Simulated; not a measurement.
The gradient vanishes at this geometry of H4HfO4, reached from a start meant as Hf(OH)4.

```xyz
9

Hf     0.1213    -0.3616    -0.1598
O      1.6542    -0.6401    -1.3294
H      2.5102    -0.3252    -1.6406
O     -0.8540     0.7076     1.4274
H     -0.3485     1.2835     2.0308
O      0.0166     1.7782    -0.3168
H     -0.8350     2.2304    -0.4638
O     -0.7343    -2.0902     0.1121
H     -1.5306    -2.5826     0.3402
```
Charge 0, spin multiplicity 3.

**Question.** A frequency calculation with PBE/def2-TZVP with def2 ECPs, unrestricted follows. What does it show?

**Answer.** Minimum. Modes (cm⁻¹): 76, 77, 93, 173, 221, 246 (the lowest ones). At this point <S²> = 2.00. Spin–orbit coupling is left out, which matters for heavy atoms. The multiplicity was held at 3; other spin states were not computed. Hf(OH)₄ is a d⁰ molecule with a closed-shell singlet ground state, so this is a minimum of an excited triplet state.
